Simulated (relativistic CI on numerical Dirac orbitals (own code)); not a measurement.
## Inner-shell lines of Re XLVI

These numbers are calculated, not measured: Dirac-Coulomb-Breit CI, KLI orbitals optimised for each configuration, model QED (radiative potential, 1s self-energy scaled to tabulated hydrogen-like ionisation energies), valence Slater integrals scaled by 0.85 (own radial code, finite nucleus).

CI space (outside the closed core 1s2 2p6 3s2 3p6 3d10): 2s²4s², 2s4s²4p, 2s4s²5p, 2s4s4p5p, 2s²4s4p, 2s4s4p². Levels of other configurations are missing.

The table holds the strongest lines. The upper levels have an inner-shell vacancy. Auger decay, open to those above the ionisation limit, is not computed, and radiative decays to configurations outside the model are missing too. Absolute energies can be off by a few tenths of a per cent, and at this charge the scaling can make term splittings too narrow, so close lines can change order. LS names give the leading component, which can be well under half, for lower levels too. Brackets number the levels in order of energy.

```tsv
λ (Å)	Upper	Lower	A (s⁻¹)	gA (s⁻¹)
0.998005	2s4s4p² ⁵P2 [12]	2s²4s4p ³P°2 [4]	4.69e+13	2.35e+14
0.997657	2s4s4p² ⁵P1 [8]	2s²4s4p ³P°1 [3]	9.59e+13	2.88e+14
0.99761	2s4s4p² ³P1 [13]	2s²4s4p ³P°2 [4]	1.03e+14	3.10e+14
0.997566	2s4s²4p ³P°1 [7]	2s²4s² ¹S0 [1]	1.11e+14	3.33e+14
0.997489	2s4s4p² ³D1 [16]	2s²4s4p ¹P°1 [5]	7.99e+13	2.40e+14
0.997306	2s4s4p² ¹D2 [18]	2s²4s4p ¹P°1 [5]	9.77e+13	4.89e+14
0.997284	2s4s4p² ³D3 [14]	2s²4s4p ³P°2 [4]	9.98e+13	6.99e+14
0.997105	2s4s4p² ⁵P1 [8]	2s²4s4p ³P°0 [2]	5.31e+13	1.59e+14
0.997062	2s4s4p² ³P0 [9]	2s²4s4p ³P°1 [3]	1.87e+14	1.87e+14
0.996889	2s4s4p² ³P2 [15]	2s²4s4p ³P°2 [4]	6.36e+13	3.18e+14
0.989067	2s4s4p² ³P1 [13]	2s²4s4p ³P°0 [2]	1.22e+14	3.65e+14
0.988942	2s4s4p² ⁵P3 [20]	2s²4s4p ³P°2 [4]	5.27e+13	3.69e+14
0.9889	2s4s4p² ³P2 [15]	2s²4s4p ³P°1 [3]	1.58e+14	7.88e+14
0.988781	2s4s²4p ¹P°1 [11]	2s²4s² ¹S0 [1]	1.65e+14	4.94e+14
0.988536	2s4s4p² ¹P1 [23]	2s²4s4p ¹P°1 [5]	2.21e+14	6.62e+14
0.988528	2s4s4p² ³P2 [21]	2s²4s4p ³P°2 [4]	1.94e+14	9.72e+14
0.988167	2s4s4p² ³D1 [16]	2s²4s4p ³P°1 [3]	1.18e+14	3.55e+14
0.98814	2s4s4p² ³P0 [17]	2s²4s4p ³P°1 [3]	1.47e+14	1.47e+14
0.987556	2s4s4p² ³S1 [22]	2s²4s4p ³P°2 [4]	1.04e+14	3.11e+14
0.926402	2s4s4p5p ⁵D2 [32]	2s²4s4p ³P°1 [3]	4.62e+13	2.31e+14
0.926002	2s4s4p5p ³D3 [45]	2s²4s4p ³P°2 [4]	4.63e+13	3.24e+14
0.925944	2s4s4p5p ³D1 [34]	2s²4s4p ³P°1 [3]	4.67e+13	1.40e+14
0.925876	2s4s²5p ³P°1 [27]	2s²4s² ¹S0 [1]	4.88e+13	1.46e+14
0.925772	2s4s4p5p ³D2 [51]	2s²4s4p ¹P°1 [5]	4.61e+13	2.31e+14
0.925648	2s4s4p5p ³D2 [47]	2s²4s4p ³P°2 [4]	3.04e+13	1.52e+14
0.922706	2s4s4p5p ³D2 [39]	2s²4s4p ³P°1 [3]	4.70e+13	2.35e+14
0.922677	2s4s4p5p ³D1 [41]	2s²4s4p ³P°1 [3]	6.23e+13	1.87e+14
0.92264	2s4s4p5p ³D1 [37]	2s²4s4p ³P°0 [2]	7.03e+13	2.11e+14
0.922607	2s4s4p5p ³P2 [53]	2s²4s4p ³P°2 [4]	3.49e+13	1.75e+14
0.922528	2s4s4p5p ³D3 [54]	2s²4s4p ³P°2 [4]	5.98e+13	4.19e+14
0.922528	2s4s4p5p ³D2 [60]	2s²4s4p ¹P°1 [5]	4.28e+13	2.14e+14
0.922412	2s4s4p5p ³P1 [55]	2s²4s4p ³P°2 [4]	7.04e+13	2.11e+14
0.922382	2s4s²5p ¹P°1 [29]	2s²4s² ¹S0 [1]	7.44e+13	2.23e+14
0.922271	2s4s4p5p ³P2 [63]	2s²4s4p ¹P°1 [5]	2.73e+13	1.37e+14
0.922166	2s4s4p5p ³P2 [57]	2s²4s4p ³P°2 [4]	3.53e+13	1.77e+14
```

Timing: the run behind this needed 0.4 s (wall time) on one thread (processor not recorded).
